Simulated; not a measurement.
Rf4+, configuration [Rn] 5f14 (the NIST ground configuration).

Calculated with a radial shooting solver on a logarithmic mesh with Libxc functionals: scalar-relativistic Kohn-Sham, revPBE, spin-unpolarised, spherical densities, point nucleus.

Energy parts (eV):
part                       energy
total                 -1048259.17
kinetic                1322772.29
electron-nucleus      -2732882.45
Hartree                 377992.48
exchange-correlation    -16141.48

Orbitals (lengths in bohr, moments of r in powers of bohr; r(max) is where P^2 peaks):
orbital,occ.,eigenvalue (eV),r(max)
1s,2,-158359.5,0.006308
2s,2,-31150.25,0.03932
2p,6,-24446.94,0.03521
3s,2,-8189.087,0.1126
3p,6,-6380.942,0.1191
3d,10,-5127.221,0.09805
4s,2,-2260.150,0.2497
4p,6,-1674.130,0.2740
4d,10,-1196.196,0.2764
4f,14,-725.5621,0.2350
5s,2,-564.9317,0.5041
5p,6,-375.1642,0.5696
5d,10,-208.2606,0.6318
6s,2,-116.4330,1.043
6p,6,-71.4006,1.275
5f,14,-56.1868,0.7413
7s,0,-36.0767,2.407
6d,0,-35.8694,1.731

The highest occupied level is 5f at -56.187 eV. For comparison, the ionisation energy in NIST's Atomic Spectra Database is 64 eV (theoretical). In exact Kohn-Sham theory the highest level is minus the ionisation energy, but local and semilocal functionals leave it too shallow, through self-interaction and a potential that decays too fast; potentials with the right tail come closer.

Beside tabulated values, note that scalar-relativistic runs lack spin-orbit coupling.

Timing: the calculation behind this took 0.22 s on one thread (processor not recorded).
